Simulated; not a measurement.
All-electron atom: the mendelevium ion Md53+ in [Kr] 4d10 4f1 5p1 (not the ground configuration).

All-electron calculation, Dirac Kohn-Sham, BLYP, spin-unpolarised, spherical densities, point nucleus; open shells are shared between the two j in proportion to 2j + 1. Program: a radial shooting solver on a logarithmic mesh with Libxc functionals.

Energy parts (eV):
total: -921363.23
kinetic: 1220576.89
electron-nucleus: -2323695.72
Hartree: 194298.67
exchange-correlation: -12543.07

Orbitals (lengths in bohr, moments of r in powers of bohr; <r^-3> diverges for s and p1/2; r(max) is where P^2 peaks; r(90%) holds 90 % of the orbital's charge):
orbital      occ.  eigenvalue (eV)  r(90%)  <r^-3>    r(max)
1s1/2           2        -148933.1  0.0221       -  0.006739
2s1/2           2        -31011.90  0.0775       -   0.04172
2p1/2           2        -30058.69  0.0665       -   0.02889
2p3/2           4        -23887.40  0.0819   49880   0.03909
3s1/2           2        -9997.651   0.187       -    0.1183
3p1/2           2        -9575.391   0.179       -    0.1089
3p3/2           4        -8095.787   0.207   13170    0.1286
3d3/2           4        -7471.692   0.184    2356   0.09815
3d5/2           6        -7189.542   0.191    1710    0.1032
4s1/2           2        -4365.239   0.370       -    0.2550
4p1/2           2        -4174.159   0.368       -    0.2495
4p3/2           4        -3705.522   0.411    4342    0.2823
4d3/2           4        -3421.828   0.402   775.2    0.2660
4d5/2           6        -3332.943   0.413   550.7    0.2745
4f5/2    0.428571        -2993.339   0.380   153.7    0.2205
4f7/2    0.571429        -2965.359   0.385   142.8    0.2239
5p1/2    0.333333        -2314.918   0.643       -    0.4689
5p3/2    0.666667        -2123.272   0.699    1830    0.5157

The highest occupied level is 5p3/2 at -2123.3 eV. Summed over all electrons, <r^2> = 2.269 bohr^2, which gives a Langevin (diamagnetic) susceptibility term of -1.8 x 10^-6 cm^3/mol. The density falls to 0.001 e/bohr^3 at r = 1.03 bohr.

Time and hardware: the run behind this needed 0.1 s of wall time on one thread (processor not recorded).
